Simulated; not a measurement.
Single points on fac-MoBr3(THF)3 (C₁₂H₂₄Br₃MoO₃).

```yaml
crystal:
  periodic: [false, false, false]
  atoms:
    - {symbol: Br, position_ang: [0.794103, 0.658869, 3.440755]}
    - {symbol: Br, position_ang: [3.427059, 0.857350, 0.649269]}
    - {symbol: Br, position_ang: [0.596636, 3.447809, 0.811372]}
    - {symbol: C, position_ang: [1.166933, -0.460136, -1.943982]}
    - {symbol: C, position_ang: [1.445067, -0.110871, -3.393870]}
    - {symbol: C, position_ang: [2.216924, 1.199395, -3.237905]}
    - {symbol: C, position_ang: [1.456328, 1.902414, -2.125625]}
    - {symbol: C, position_ang: [-1.960802, 1.129246, -0.479082]}
    - {symbol: C, position_ang: [-3.414601, 1.394089, -0.135957]}
    - {symbol: C, position_ang: [-3.270194, 2.187078, 1.163000]}
    - {symbol: C, position_ang: [-2.150290, 1.450334, 1.878704]}
    - {symbol: C, position_ang: [-0.449245, -1.952423, 1.156970]}
    - {symbol: C, position_ang: [-0.084144, -3.396806, 1.443427]}
    - {symbol: C, position_ang: [1.211390, -3.221042, 2.235658]}
    - {symbol: C, position_ang: [1.910761, -2.100456, 1.484199]}
    - {symbol: Mo, position_ang: [0.908933, 0.935245, 0.923963]}
    - {symbol: O, position_ang: [0.897627, 0.817102, -1.309197]}
    - {symbol: O, position_ang: [-1.324045, 0.887965, 0.802840]}
    - {symbol: O, position_ang: [0.823153, -1.299720, 0.907713]}
    - {symbol: H, position_ang: [0.290226, -1.106021, -1.783047]}
    - {symbol: H, position_ang: [2.047271, -0.911472, -1.454751]}
    - {symbol: H, position_ang: [2.014373, -0.899173, -3.909523]}
    - {symbol: H, position_ang: [0.502261, 0.051599, -3.944825]}
    - {symbol: H, position_ang: [3.248780, 0.993058, -2.908814]}
    - {symbol: H, position_ang: [2.257619, 1.800336, -4.158627]}
    - {symbol: H, position_ang: [2.082868, 2.526051, -1.474708]}
    - {symbol: H, position_ang: [0.604329, 2.499721, -2.491712]}
    - {symbol: H, position_ang: [-1.787663, 0.244889, -1.111227]}
    - {symbol: H, position_ang: [-1.482483, 2.008808, -0.943278]}
    - {symbol: H, position_ang: [-3.935989, 1.945219, -0.933307]}
    - {symbol: H, position_ang: [-3.954079, 0.447078, 0.039554]}
    - {symbol: H, position_ang: [-2.952734, 3.219437, 0.941889]}
    - {symbol: H, position_ang: [-4.192336, 2.225763, 1.761865]}
    - {symbol: H, position_ang: [-1.509091, 2.093332, 2.495511]}
    - {symbol: H, position_ang: [-2.507229, 0.601749, 2.486239]}
    - {symbol: H, position_ang: [-1.082737, -1.802072, 0.269326]}
    - {symbol: H, position_ang: [-0.921961, -1.468311, 2.028922]}
    - {symbol: H, position_ang: [-0.874067, -3.922316, 2.001317]}
    - {symbol: H, position_ang: [0.100837, -3.947285, 0.504501]}
    - {symbol: H, position_ang: [0.984146, -2.892903, 3.263421]}
    - {symbol: H, position_ang: [1.824472, -4.133212, 2.287639]}
    - {symbol: H, position_ang: [2.515578, -1.440192, 2.119279]}
    - {symbol: H, position_ang: [2.526017, -2.459523, 0.642093]}
basis:
  gaussian: {orbitals: def2-SVP, fitting: {mean_field: def2-universal-jkfit}, initial_orbitals: start.molden}
magnetization: {spin_polarized: true, initial_magnetization: 3}
hamiltonian: {xc: pbe, dispersion: d4}
scf: {omitted_lower_state_checks: [starts]}
output: {orbitals: {seedname: orbitals}}
```

The file start.molden holds the orbitals of an earlier run on this structure, at another level or in another basis.

```sh
$ dft run in.yaml --threads 4 --pin off --events-out ev --progress --plain --max-ram 66560MiB --backend cuda --devices 0, --max-vram 37GiB
```

It prints (some lines left out):

```
Functional definition: PBE
2616 factors; integrals over basis functions are off by at most 2.2e-1 eV
mean field evaluation 1: about -230881.1633 eV, gradient 1.4e1 eV
mean field evaluation 2: about -230881.8802 eV, gradient 6.1e-1 eV
mean field evaluation 4: about -230881.8939 eV, gradient 8.8e-3 eV
mean field -230881.89387780 eV, -8484.7531026405 hartree, gradient 2.5e-5 eV, S^2 3.764396; 0 other end points of the search recorded, 0 dependent functions left out
reference -230881.89395505 eV, -8484.7531054796 hartree; 121, 118 occupied and 336, 339 virtual orbitals, 2616 factors
Total energy: -230883.66738562 eV, -8484.8182778510 hartree
Checks for a lower state left out: starts
```

It took 7 s on 4 threads of AMD EPYC 7R13 on a shared host and a share (37 GiB) of an NVIDIA H100 80GB HBM3, peak host memory 0.99 GiB.

The first input with `gaussian: {orbitals: def2-TZVP, fitting: {mean_field: def2-universal-jkfit}, initial_orbitals: start.molden}`, `hamiltonian: {xc: r2scan, dispersion: d4}` (abridged; 10 s):

```
Functional definition: r2SCAN
mean field -230973.46450853 eV, -8488.1182612512 hartree, gradient 2.4e-5 eV, S^2 3.768588
Total energy: -230973.99940322 eV, -8488.1379182686 hartree
Checks for a lower state left out: starts
```

Geometry: r2SCAN-D4/def2-SVP.

In the def2 sets Mo takes a core potential; there is no spin–orbit coupling. Single mean-field runs in def2-SVP, def2-TZVP are fitted with def2-universal-jkfit. Another isomer (quartet) lies 0.16 eV lower at PBE0-D4/def2-TZVP; other spin states weren't run for this one.
